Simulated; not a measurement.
The multiplicity was assumed; other spin states weren't computed.

B3LYP has the VWN-RPA correlation part, as in Gaussian. 

**Zn2(HCO2)4 (charge 0, multiplicity 1)**

The numbers are results of B3LYP-D3(BJ)/def2-TZVP // r2SCAN-D4/def2-SVP, not measurements.

```yaml
HOMO: -8.06 eV
dipole_moment: 0.00 D
LUMO: -0.63 eV
HOMO–LUMO gap: 7.44 eV
vertical ionisation energy (Delta-SCF): 9.83 eV
total_energy: -4316.0946 Ha
cost: around 40 core-minutes (rough)
```

```xyz
18

Zn     0.0010    -0.0027     1.3415
Zn    -0.0014     0.0019    -1.3415
O      1.9169    -0.0030     0.5362
O      1.9003     0.0016    -1.7111
C      2.4808    -0.0008    -0.5841
H      3.5918    -0.0009    -0.6047
O      0.0039     1.8987     1.7129
O      0.0013     1.9171    -0.5343
C      0.0033     2.4801     0.5863
H      0.0049     3.5911     0.6079
O     -1.9164     0.0007     0.5405
O     -1.9040     0.0053    -1.7069
C     -2.4823     0.0039    -0.5787
H     -3.5934     0.0058    -0.5972
O     -0.0001    -1.9056     1.7051
O     -0.0026    -1.9161    -0.5423
C     -0.0017    -2.4830     0.5765
H     -0.0025    -3.5940     0.5940
```
Charge 0, spin multiplicity 1.
